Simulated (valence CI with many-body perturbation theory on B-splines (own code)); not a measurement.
Lr XXXIX in three bases

Computed by relativistic CI+MBPT: five valence electrons over a frozen Dirac-Fock core [Kr] 4d10 4f14, a basis of 9 s, 9 p, 8 d, 6 f, 3 g, 1 h functions for each j, with the one-electron correlation potential Σ1, the two-electron term Σ2, the three-electron term Σ3, Breit, model QED; selected CI, second order for the rest, scaled by the run's own slope (own B-spline code, finite nucleus).

No measured spectrum was set against this ion. As an estimate, large intervals hold to a few tenths of a per cent, small ones and those within an open d or f shell to about a per cent. The list stops below the first excitations out of the core.

The reference run has the lowest level (5s^2 5p1/2^2 5p3/2) J=3/2 and an ionisation energy of 1398.00 eV. Its largest variational space holds 20000 state functions.

Levels are named by their leading jj configuration (3d3/2^4 stands for four electrons in 3d with j = 3/2), which in mixed levels can hold well under half, so a name can repeat and another be missing.

Changed runs:
A. basis 6 s, 6 p, 5 d, 3 f, 1 g
B. basis 5 s, 5 p, 4 d, 2 f

Excitation energies of the reference run in cm⁻¹, and shifts in cm⁻¹:

```csv
Level,Reference,A,B
(5s^2 5p1/2^2 5d3/2) J=3/2,1126900,+71,+568
(5s^2 5p1/2 5p3/2^2) J=3/2,1173700,-219,-530
(5s^2 5p1/2 5p3/2^2) J=5/2,1205520,-91,-51
(5s^2 5p1/2 5p3/2^2) J=1/2,1247860,-4.3,+230
(5s^2 5p1/2^2 5d5/2) J=5/2,1381540,+106,+786
(5s 5p1/2^2 5p3/2^2) J=5/2,1912330,-228,-352
(5s 5p1/2^2 5p3/2^2) J=1/2,2003490,-52,+210
(5s 5p1/2^2 5p3/2^2) J=3/2,2011070,-66,+107
Ionisation energy (eV),1398.00,-0.06,-0.17
```

Timing: 3 timed runs behind this took 72 s to 1.9 min of wall time each, on one thread of Arm Neoverse V1. The hosts were shared, so the times are rough.
